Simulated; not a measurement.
Values are calculated unless marked as measured or tabulated.
C III, 4 electrons, occupied as [He] 2p2 (not the ground configuration).

Level of theory: scalar-relativistic Kohn-Sham, BLYP, spin-polarised, spherical densities, finite nucleus; open shells are filled with parallel spins first; Fermi nuclear charge, rms radius 2.4702 fm (a radial shooting solver on a logarithmic mesh with Libxc functionals).

Energy parts (Ry):
total: -71.98102
kinetic: 71.91400
electron-nucleus: -159.46140
Hartree: 24.50765
exchange-correlation: -8.94128

Orbitals (lengths in bohr, moments of r in powers of bohr; r(90%) holds 90 % of the orbital's charge):
| orbital | occ. | eigenvalue (Ry) | r(90%) | <r^2> |
|---|---|---|---|---|
| 1s up | 1 | -22.62053 | 0.486 | 0.09913 |
| 1s down | 1 | -22.53042 | 0.483 | 0.09817 |
| 2p up | 2 | -2.39060 | 2.14 | 2.106 |

The highest occupied level is 2p up at -32.526 eV. The density falls to 0.001 e/bohr^3 at r = 2.84 bohr. Summed over all electrons, <r^2> = 4.408 bohr^2, which gives a Langevin (diamagnetic) susceptibility term of -3.49 x 10^-6 cm^3/mol. Spin moment in Bohr magnetons: 2. The spin density at the nucleus is -0.3662 e/bohr^3 (1s -0.3662).

Run on one thread of a shared host, so times are rough (Intel(R) Xeon(R) Platinum 8488C): 0.11 s of CPU time, 0.11 s wall, 34 iterations on 2189 mesh points.
